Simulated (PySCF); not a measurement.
Intended: acetonitrile (C2H3N), singlet, at a GFN2-xTB geometry, CASSCF(4,3)/STO-3G in PySCF.

Here is a job for PySCF.
```python
from pyscf import gto, scf, mcscf
import numpy

mol = gto.M(
    atom='''
C    -0.01475717    0.01116275   -1.16276182
C     0.00347482   -0.00262846    0.27379184
N     0.01797420   -0.01359621    1.41624111
H    -0.00999740    1.04135020   -1.51688517
H     0.86504779   -0.50670455   -1.54285244
H    -0.91317570   -0.49067797   -1.52013028
''',
    basis='sto-3g',
    verbose=4,
)

mf = scf.RHF(mol)
mf.kernel()
mc = mcscf.CASSCF(mf, 19, 4)
mc.fix_spin_(ss=0.0)
mc.kernel()
occ = numpy.linalg.eigvalsh(mc.fcisolver.make_rdm1(mc.ci, mc.ncas, mc.nelecas))[::-1]
ss = mc.fcisolver.spin_square(mc.ci, mc.ncas, mc.nelecas)[0]
print('natural occupations', occ.round(4), ' <S^2>', round(ss, 4))
```

Output, abridged:

```
basis = sto-3g
ecp = {}

******** <class 'pyscf.scf.hf.RHF'> ********
method = RHF
initial guess = minao
damping factor = 0
level_shift factor = 0
DIIS = <class 'pyscf.scf.diis.CDIIS'>
diis_start_cycle = 1
diis_space = 8
diis_damp = 0
SCF conv_tol = 1e-09
SCF conv_tol_grad = None
SCF max_cycles = 50
direct_scf = True
direct_scf_tol = 1e-13
Set gradient conv threshold to 3.16228e-05
Initial guess from minao.
init E= -130.74639362481
  HOMO = -0.321529981600168  LUMO = 0.222736058573592  gap/eV = 14.81023
cycle= 1 E= -130.161282910001  delta_E= 0.585  |g|= 0.579  |ddm|= 3.19
  HOMO = -0.315458082277979  LUMO = 0.379261550311803  gap/eV = 18.90428
cycle= 2 E= -130.197701352957  delta_E= -0.0364  |g|= 0.529  |ddm|= 1.09
  HOMO = -0.397515782673887  LUMO = 0.365795559341913  gap/eV = 20.77076
cycle= 3 E= -130.268140083155  delta_E= -0.0704  |g|= 0.0378  |ddm|= 0.54
  HOMO = -0.413022125737493  LUMO = 0.363434131175889  gap/eV = 21.12845
cycle= 4 E= -130.268937153133  delta_E= -0.000797  |g|= 0.00872  |ddm|= 0.106
  HOMO = -0.410598245201872  LUMO = 0.363769892147378  gap/eV = 21.07163
cycle= 5 E= -130.268968829854  delta_E= -3.17e-05  |g|= 0.00285  |ddm|= 0.021
  HOMO = -0.410151256147951  LUMO = 0.364006825800184  gap/eV = 21.06591
cycle= 6 E= -130.268972001633  delta_E= -3.17e-06  |g|= 0.000422  |ddm|= 0.00761
  HOMO = -0.410360354773624  LUMO = 0.363998057213181  gap/eV = 21.07137
cycle= 7 E= -130.268972047065  delta_E= -4.54e-08  |g|= 2.16e-05  |ddm|= 0.000759
  HOMO = -0.410352506714587  LUMO = 0.363987205136947  gap/eV = 21.07086
cycle= 8 E= -130.26897204726  delta_E= -1.95e-10  |g|= 1.96e-06  |ddm|= 5.44e-05
  HOMO = -0.410352460999689  LUMO = 0.363988430373605  gap/eV = 21.07089
Extra cycle  E= -130.268972047261  delta_E= -1.31e-12  |g|= 6.57e-07  |ddm|= 3.48e-06
converged SCF energy = -130.268972047261
Traceback (most recent call last):
  File "input.py", line 21, in <module>
    mc.kernel()
  File "site-packages/pyscf/mcscf/mc1step.py", line 870, in kernel
  File "site-packages/pyscf/mcscf/casci.py", line 878, in check_sanity
AssertionError
```

Q: Diagnose this run.

A: The active space reaches past the basis. The run stops with an error: `AssertionError`. Mend: 3 orbitals.
```diff
 mf.kernel()
-mc = mcscf.CASSCF(mf, 19, 4)
+mc = mcscf.CASSCF(mf, 3, 4)
 mc.fix_spin_(ss=0.0)
```
The mended run converges to -130.30444 Eh. This small active space holds only one of the two degenerate π* orbitals (natural occupations 1.996, 1.932, 0.072), so the wavefunction breaks the molecule's threefold symmetry; a balanced π space needs both.
